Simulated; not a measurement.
Values are calculated unless marked as measured or tabulated.
The mean radii <r> (bohr) of the occupied orbitals of an atom or ion are listed with their occupations. Code: a radial shooting solver on a logarithmic mesh with Libxc functionals. Model: Dirac Kohn-Sham, PBE, spin-unpolarised, spherical densities, finite nucleus; Fermi nuclear charge, rms radius of each element as measured or else 0.836 A^(1/3) + 0.57 fm.

| orbital | occ. | <r> |
|---|---|---|
| 1s1/2 | 2 | 0.01201 |
| 2s1/2 | 2 | 0.04948 |
| 2p1/2 | 2 | 0.03950 |
| 2p3/2 | 4 | 0.05089 |
| 3s1/2 | 2 | 0.1294 |
| 3p1/2 | 2 | 0.1208 |
| 3p3/2 | 4 | 0.1412 |
| 3d3/2 | 4 | 0.1211 |
| 3d5/2 | 6 | 0.1270 |
| 4s1/2 | 2 | 0.2792 |
| 4p1/2 | 2 | 0.2760 |
| 4p3/2 | 4 | 0.3147 |
| 4d3/2 | 4 | 0.3084 |
| 4d5/2 | 6 | 0.3194 |
| 4f5/2 | 6 | 0.3021 |
| 4f7/2 | 8 | 0.3074 |
| 5s1/2 | 2 | 0.5669 |
| 5p1/2 | 2 | 0.5834 |
| 5p3/2 | 4 | 0.6636 |
| 5d3/2 | 4 | 0.7228 |
| 5d5/2 | 6 | 0.7495 |
| 6s1/2 | 2 | 1.209 |
| 6p1/2 | 2 | 1.317 |
| 6p3/2 | 4 | 1.522 |
| 5f5/2 | 3.85714 | 0.9828 |
| 5f7/2 | 5.14286 | 1.005 |

Name the element and its charge. Open shells, if any, are shared by 2j + 1.

Answer. Z = 100, fermium, charge +5: Fm5+ in [Rn] 5f9. The 1s radius gives Z: for a bare nucleus <r> = (2 gamma + 1)/(2Z) with gamma = sqrt(1 - (Z/c)^2), 0.01184 bohr for Z = 100, and screening makes it slightly larger (0.01201 here). The occupations add up to 95, and the charge is Z minus that.

Timing: the calculation behind this needed 0.25 s on one thread (processor not recorded).
